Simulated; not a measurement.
A set of 12 reactions (ligand exchange), with CCSD(T)/CBS values in kJ/mol:

| reaction | ΔE |
| --- | --- |
| `O[SiH2]N[SiH2][SiH3]` + HCl → `[SiH3][SiH2]N[SiH2]Cl` + H₂O | -4.4 |
| `[SiH3][SiH2][SiH2][SiH2][GeH3]` + `N=CBO` → `OB/C=[N]/[GeH3]` + `[SiH3][SiH2][SiH2][SiH3]` | 42.0 |
| `CN([SiH2]O)[SiH2]Cl` + `N[Si](O)(O)O` → `O[SiH2]N[Si](O)(O)O` + `CN[SiH2]Cl` | -14.7 |
| `[Li][S]C` + `O=C/C=C\O` → `[Li-]1[O]C=CC=[O+]1` + CH₃SH | -154.8 |
| `C#[C][SnH]([Cl])[Cl]` + H₂Se → `[Cl][SnH]([Cl])[SeH]` + `C#C` | -67.3 |
| `B[CH2][GaH][CH3]` + `OC(F)Cl` → `BOC(F)Cl` + `[CH3][GaH][CH3]` | -82.8 |
| `O[SiH](O)C[SiH](O)F` + H–F → `O[SiH](O)C[SiH](F)F` + H₂O | -24.9 |
| `C#C[SiH2][GaH2]` + `[OH][SbH2]` → `[GaH2][O][SbH2]` + `C#C[SiH3]` | -66.9 |
| `[CH3][Ga]([F])[F]` + HI → `[CH3][Ga]([F])[I]` + H–F | -49.1 |
| `[GaH2][AsH2]` + CH₃OH → `CO[AsH2]` + `[GaH3]` | 93.7 |
| `O[Si]1([SiH3])[SiH2][SiH2]1` + `C=C[SiH](C)O` → `C=C[SiH](C)O[SiH3]` + `O[SiH]1[SiH2][SiH2]1` | -90.1 |
| `[GeH3]/[CH]=C\Br` + NH₃ → `[NH2][GeH3]` + `C=CBr` | -1.7 |

Computed with an electronic-structure code on PBE0-D4/def2-TZVP structures; ΔE is electronic, products minus reactants. CCSD(T)/CBS is the MP2 limit (def2-TZVPP, def2-QZVPP) plus CCSD(T) − MP2 in def2-TZVPP, frozen cores. This one scheme is used for every species. Double bonds are as drawn, so ΔE can hold a change between cis and trans. Functionals use def2-TZVPP. B3LYP here is the variant with VWN-RPA as its local correlation; programs differ in this. def2 core potentials past Kr. For As, Br, Ga, Ge, I, Li, Sb, Se, Sn outer-core shells are correlated without core-valence functions, which leaves a few kJ/mol of doubt a bond. Scalar relativity is left out up to krypton. One conformer a species, not always the lowest.

(1) Give the mean, mean absolute and largest difference (level minus CCSD(T)/CBS, kJ/mol) for: PBE-D4, r2SCAN-D4, PBE0-D4, B3LYP-D4, ωB97M-V, B2PLYP, r2SCAN, HF/def2-TZVPP, MP2/def2-TZVPP, SCS-MP2/def2-TZVPP, CCSD/def2-TZVPP, HF/def2-QZVPP, SCS-MP2/def2-QZVPP, CCSD/CBS(def2). (An estimate is asked.)

The largest T1 diagnostic in the set is 0.018, for `O=C/C=C\O` (customary mark 0.02).

CCSD(T)/CBS is a level of theory with its own doubt, and the functionals carry their triple-zeta basis error, so these figures describe this set and don't rank the functionals.

Answers

(1) The program gave:
```json
{"level": "PBE-D4", "mean": "5.0", "mean absolute": "6.9", "largest": "27.2"}
{"level": "r2SCAN-D4", "mean": "1.1", "mean absolute": "4.0", "largest": "9.3"}
{"level": "PBE0-D4", "mean": "3.5", "mean absolute": "5.8", "largest": "17.3"}
{"level": "B3LYP-D4", "mean": "-2.4", "mean absolute": "4.7", "largest": "-14.3"}
{"level": "ωB97M-V", "mean": "-0.6", "mean absolute": "3.5", "largest": "-10.1"}
{"level": "B2PLYP", "mean": "-3.2", "mean absolute": "6.7", "largest": "12.9"}
{"level": "r2SCAN", "mean": "0.9", "mean absolute": "4.1", "largest": "10.3"}
{"level": "HF/def2-TZVPP", "mean": "-11.6", "mean absolute": "15.8", "largest": "-36.1"}
{"level": "MP2/def2-TZVPP", "mean": "-0.6", "mean absolute": "3.6", "largest": "-10.3"}
{"level": "SCS-MP2/def2-TZVPP", "mean": "-3.1", "mean absolute": "7.7", "largest": "-12.9"}
{"level": "CCSD/def2-TZVPP", "mean": "-0.6", "mean absolute": "5.6", "largest": "12.2"}
{"level": "HF/def2-QZVPP", "mean": "-12.4", "mean absolute": "16.9", "largest": "-38.9"}
{"level": "SCS-MP2/def2-QZVPP", "mean": "-3.8", "mean absolute": "6.1", "largest": "-11.9"}
{"level": "CCSD/CBS(def2)", "mean": "-1.5", "mean absolute": "2.1", "largest": "-6.2"}
```

Wall times of runs on species here (2 to 17 atoms): PBE-D4/def2-TZVPP single point (46 runs), 0.2 to 9.5 s each on 2 to 4 threads, plus one NVIDIA H100 GPU for 7 of the runs; r2SCAN-D4/def2-TZVPP single point (46 runs), 0.45 to 12 s each on 2 to 4 threads, plus one NVIDIA H100 GPU for 7 of the runs; B97M-V/def2-TZVPP single point (37 runs), 0.45 to 16 s each on 2 to 4 threads, plus one NVIDIA H100 GPU for 2 of the runs; CCSD(T)/def2-QZVPP single point (12 runs), 0.75 s to 5.2 min each on 2 to 4 threads, plus one NVIDIA H100 GPU for one of the runs; PBE0-D4/def2-TZVP relaxation (46 runs), 0.65 s to 2 min each on 2 to 4 threads, plus one NVIDIA H100 GPU for 7 of the runs; PBE0-D4/def2-TZVP vibrational analysis (36 runs), 0.8 s to 7.6 min each on 2 to 4 threads, plus one NVIDIA H100 GPU for one of the runs. They ran on various AMD EPYC, Arm Neoverse and Intel Xeon processors (where recorded). Some hosts and some GPUs were shared, so the times are rough. The program was a development build.
